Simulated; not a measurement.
Input (LC-wPBE/def2-TZVPD):

Input:
```yaml
crystal:
  periodic: [false, false, false]
  atoms:
    - {symbol: F, position_ang: [-0.59245173, 1.08365604, 0.04027129]}
    - {symbol: C, position_ang: [0.00000000, -0.00000000, 0.00000000]}
    - {symbol: F, position_ang: [-0.64286993, -1.05424444, -0.04709727]}
    - {symbol: F, position_ang: [1.23532166, -0.02941160, 0.00682598]}
basis:
  gaussian:
    orbitals: def2-TZVPD
hamiltonian:
  xc: {name: LC-wPBE}
total_charge: 1
output: {forces: true}
```

End of the output:

```
mean field: 0.55 GiB planned
mean field evaluation 1: about -9169.4067 eV, gradient 7.1e1 eV
mean field evaluation 2: about -9167.8601 eV, gradient 8.2e1 eV
mean field evaluation 4: about -9175.6241 eV, gradient 8.2e-1 eV
mean field evaluation 8: about -9175.6237 eV, gradient 2.5e-1 eV
mean field evaluation 16: about -9175.6238 eV, gradient 1.4e-5 eV
mean field -9175.62377016 eV, -337.1979540922 hartree, gradient 1.4e-5 eV, S^2 0.000000; 0 other end points of the search recorded, 0 dependent functions left out
the calculation of the forces begins
reference -9175.62377017 eV, -337.1979540924 hartree; 16, 16 occupied and 141, 141 virtual orbitals, 765 factors
Total energy: -9175.62377017 eV, -337.1979540924 hartree
Atom 0 at    -0.592452     1.083656     0.040271 Å, force     0.145866    -0.266804    -0.009915 eV/Å
Atom 1 at     0.000000    -0.000000     0.000000 Å, force     0.000196    -0.000359    -0.000013 eV/Å
Atom 2 at    -0.642870    -1.054244    -0.047097 Å, force     0.158402     0.259863     0.011609 eV/Å
Atom 3 at     1.235322    -0.029412     0.006826 Å, force    -0.304464     0.007300    -0.001680 eV/Å
Dipole moment:    -0.000000     0.000001     0.000000 e Å
```
